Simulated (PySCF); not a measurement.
An unknown gives this computed stick spectrum. Level of theory: TDDFT PBE0/def2-SVPD, vertical, gas phase, core orbitals frozen in the response in PySCF. Geometries: PBE0-D3(BJ)/def2-SVP, one conformer each. Relativistic effects are left out although some hold elements past zinc.

| state | E (eV) | λ (nm) | f |
| --- | --- | --- | --- |
| S1 | 4.83 | 256.6 | 0.0034 |
| S2 | 5.01 | 247.7 | 0.096 |
| S3 | 5.30 | 234.0 | 0.0021 |
| S4 | 5.44 | 227.8 | 0.0019 |
| S5 | 5.68 | 218.4 | 0.083 |
| S6 | 6.21 | 199.6 | 0.055 |

Task: Which candidate is it? All have the formula C4H4FNSe.
A. `C[Se]/C(F)=C/C#N`
B. `N#C[C@]1(F)CC[Se]1`
C. `Cc1[se]ncc1F`

Result: C. Its S1, at 4.83 eV, is the highest among the candidates; the nearest of the others has S1 at 4.51 eV. S1 is HOMO→LUMO+1 (91%). Löwdin shares by element: HOMO carbon 40% or more, selenium 40% (atoms not listed hold the other 20%); LUMO carbon 36% or more, nitrogen 24%, selenium 20% (atoms not listed hold the other 20%). At the same level the other candidates give, for their lowest levels:
- `N#C[C@]1(F)CC[Se]1`: 3.82 eV (f 0.001); 5.41 eV (f 0.003); 5.70 eV (f 0.013); 6.02 eV (f 0.094); 6.43 eV (f 0.035); HOMO -7.17, LUMO -1.72 eV
- `C[Se]/C(F)=C/C#N`: 4.51 eV (f 0.174); 5.05 eV (f 0.147); 5.88 eV (f 0.011); 6.04 eV (f 0.017); 6.24 eV (f 0.236); HOMO -7.03, LUMO -1.67 eV

Run times: 3 timed runs behind this (TDDFT PBE0/def2-SVPD; inputs of 11 atoms) needed 35 to 81 s of wall time each, on one thread (processor not recorded).
